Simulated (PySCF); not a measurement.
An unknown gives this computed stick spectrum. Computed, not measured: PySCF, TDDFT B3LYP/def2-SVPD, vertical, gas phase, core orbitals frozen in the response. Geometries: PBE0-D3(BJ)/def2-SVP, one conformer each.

| state | E (eV) | f | main configurations (H = HOMO, L = LUMO) |
| --- | --- | --- | --- |
| S1 | 4.78 | 0.054 | H→L (97%) |
| S2 | 5.52 | 0.011 | H-1→L (99%) |
| S3 | 6.04 | 0.012 | H→L+1 (96%) |
| S4 | 6.43 | 0.0099 | H-2→L (56%), H→L+3 (20%), H→L+4 (12%) |
| S5 | 6.49 | 0.025 | H→L+2 (91%) |
| S6 | 6.75 | 0.020 | H→L+3 (59%), H→L+4 (26%) |
| S7 | 6.90 | 0.020 | H→L+4 (40%), H-3→L (32%), H→L+5 (15%) |
| S8 | 6.98 | 0.0094 | H-3→L (46%), H→L+5 (44%) |
| S9 | 7.23 | 0.0084 | H-1→L+1 (85%) |
| S10 | 7.32 | 0.012 | H→L+6 (94%) |

Question: Which candidate is it? All have the formula C6H8O.
A. `C#CCCC(C)=O`
B. `C(=C1C(OC)=C\1)/C`
C. `OCC1C=CC=C1`

Answer: C. Its S1, at 4.78 eV, is the highest among the candidates; the nearest of the others has S1 at 4.46 eV. S1 is HOMO→LUMO (97%). Löwdin shares by element: HOMO carbon 84% or more (atoms not listed hold the other 16%); LUMO carbon 71% or more (atoms not listed hold the other 29%). At the same level the other candidates give, for their lowest levels:
- `C/C=C1C=C\1OC`: 4.42 eV (f 0.035); 4.56 eV (f 0.000); 5.19 eV (f 0.002); 5.52 eV (f 0.000); 5.82 eV (f 0.006); T1 3.32 eV; HOMO -5.15, LUMO -0.01 eV
- `C#CCCC(C)=O`: 4.46 eV (f 0.000); 5.92 eV (f 0.001); 6.00 eV (f 0.000); 6.42 eV (f 0.044); 6.56 eV (f 0.000); T1 3.90 eV; HOMO -7.17, LUMO -0.94 eV

Shape of the structure used: `[OH:1][CH2:2][CH:3]1[CH:4]=[CH:5][CH:6]=[CH:7]1`: O1–C2–C3–C4 55°, H–O1–C2–C3 42°.
Triplets come from the Tamm–Dancoff approximation.

Timing: 3 timed runs behind this (TDDFT B3LYP/def2-SVPD; inputs of 15 atoms) took 43 to 81 s of wall time each, on one thread (processor not recorded).
